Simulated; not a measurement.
Consider the redistribution: `CSBO` + `O[SiH](F)CCl` → `CSB(O)F` + `O[SiH2]CCl`.

Program: an electronic-structure code. Geometries: PBE0-D4/def2-TZVP. ΔE: electronic, gas phase. CBS: MP2 limit from def2 TZ/QZ plus the TZ coupled-cluster correction, frozen cores. Functionals use def2-TZVPP. B3LYP here is the variant with VWN-RPA as its local correlation; programs differ in this. HSE06 is defined as in plane-wave codes. One conformer a species, not always the lowest.

`CSBO`:

Z-matrix (Å, degrees):
```
C
S 1 1.810
H 1 1.089 2 110.2
H 1 1.089 2 109.3 3 120.3
H 1 1.089 2 109.3 3 -120.3
B 2 1.792 1 102.3 3 0.2
O 6 1.356 2 117.9 1 180.0
H 6 1.201 2 120.0 1 -0.0
H 7 0.959 6 113.0 2 -180.0
```

`O[SiH](F)CCl`:

Cartesian coordinates in Å:
```
O 0.801 -0.759 1.474
Si 0.807 0.232 0.187
F 0.792 1.762 0.631
C -0.717 -0.039 -0.868
Cl -2.155 -0.087 0.198
H -0.037 -0.871 1.930
H 2.059 -0.013 -0.555
H -0.677 -0.988 -1.404
H -0.872 0.762 -1.592
```

`CSB(O)F`:

Z-matrix (Å, degrees):
```
C
S 1 1.810
H 1 1.088 2 110.7
H 1 1.089 2 106.7 3 119.0
H 1 1.088 2 110.7 3 -122.0
B 2 1.799 1 101.1 3 60.6
F 6 1.336 2 117.9 1 -180.0
O 6 1.354 2 122.0 1 -0.0
H 8 0.962 6 112.6 2 180.0
```

`O[SiH2]CCl`:

Cartesian coordinates in Å:
```
O 0.532 -1.022 1.448
Si 0.691 -0.503 -0.101
C -0.813 0.506 -0.609
Cl -0.988 1.848 0.567
H 0.350 -0.345 2.104
H 0.788 -1.721 -0.942
H 1.888 0.358 -0.288
H -1.737 -0.072 -0.577
H -0.711 0.951 -1.600
```

| level | ΔE (kcal/mol) | difference from CCSD(T)/CBS |
| --- | --- | --- |
| LDA (SPW92) | 2.9 | -2.0 |
| PBE-D4 | 3.5 | -1.4 |
| revPBE-D4 | 3.2 | -1.7 |
| BLYP-D4 | 4.0 | -0.9 |
| r2SCAN-D4 | 3.9 | -1.0 |
| B97M-V | 3.5 | -1.4 |
| PBE0-D4 | 3.3 | -1.6 |
| B3LYP-D4 | 3.9 | -1.0 |
| r2SCANh-D4 | 3.9 | -1.0 |
| r2SCAN0-D4 | 3.7 | -1.2 |
| HSE06-D4 | 3.3 | -1.6 |
| BHLYP-D4 | 3.8 | -1.1 |
| CAM-B3LYP-D4 | 3.9 | -1.0 |
| ωB97X-V | 3.8 | -1.1 |
| ωB97M-V | 4.1 | -0.8 |
| B2PLYP | 4.4 | -0.5 |
| PBE-QIDH | 3.8 | -1.1 |
| PBE | 3.6 | -1.3 |
| revPBE | 3.6 | -1.3 |
| BLYP | 4.3 | -0.6 |
| PBE0 | 3.4 | -1.5 |
| B3LYP | 4.1 | -0.8 |
| r2SCANh | 3.9 | -1.0 |
| r2SCAN0 | 3.8 | -1.1 |
| HSE06 | 3.4 | -1.5 |
| CAM-B3LYP | 4.0 | -0.9 |
| LC-ωPBE | 3.7 | -1.2 |
| RPA@PBE/def2-TZVPP | 4.1 | -0.8 |
| HF/def2-SVP | -2.8 | -7.7 |
| CCSD/def2-SVP | -2.1 | -7.0 |
| CCSD(T)/def2-SVP | -2.1 | -7.0 |
| HF/def2-TZVPP | 3.1 | -1.8 |
| MP2/def2-TZVPP | 4.7 | -0.2 |
| SCS-MP2/def2-TZVPP | 4.5 | -0.4 |
| CCSD(T)/def2-TZVPP | 4.1 | -0.8 |
| HF/def2-QZVPP | 3.6 | -1.3 |
| SCS-MP2/def2-QZVPP | 5.1 | 0.2 |
| HF/CBS(def2) | 3.6 | -1.3 |
| MP2/CBS(def2) | 5.5 | 0.6 |
| CCSD/CBS(def2) | 4.8 | -0.1 |
| CCSD(T)/CBS | 4.9 | 0 |

**Question.** What do rigid-rotor, harmonic-oscillator terms from PBE0-D4/def2-TZVP frequencies (298.15 K, 1 bar) make of the CCSD(T)/CBS value? (Estimate.)

**Answer.** The program gave: ΔZPE = -0.5 kcal/mol, ΔH = +4.3 kcal/mol, ΔS = -4 J/(mol·K), ΔG = +4.6 kcal/mol. Modes under 50 cm⁻¹ make the entropy rough.

Largest T1 diagnostic among the species: 0.013.

At CCSD(T), def2-SVP lies −7.0 kcal/mol from the extrapolated value and def2-TZVPP −0.8 kcal/mol. Leaving LDA and LC-ωPBE aside and taking each functional with its dispersion term where it has one, the values spread over 1.2 kcal/mol, from revPBE-D4 to B2PLYP. In def2-TZVPP, CCSD(T) changes the Hartree–Fock value by +1.0 kcal/mol (the triples alone add +0.1 kcal/mol) and MP2 changes it by +1.6 kcal/mol.

CCSD(T)/CBS has its own doubt, a few kJ/mol and more with outer-core shells, so smaller differences from it don't rank the levels.

Wall times of runs on species here (9 atoms): revPBE-D4/def2-TZVPP single point (4 runs), 1.8 to 2.8 s each; PBE0-D4/def2-TZVPP single point (4 runs), 2.4 to 4.3 s each; CAM-B3LYP-D4/def2-TZVPP single point (4 runs), 2.7 to 4.6 s each; r2SCANh-D4/def2-TZVPP single point (4 runs), 4.2 to 8 s each; wB97M-V/def2-TZVPP single point (4 runs), 9 to 17 s each; PBE0-D4/def2-TZVP vibrational analysis (4 runs), 1.7 to 3 min each. They ran on 2 to 4 threads of Arm Neoverse V1 or Arm Neoverse V2 (where recorded). Some hosts were shared with other jobs. The program was a development build.
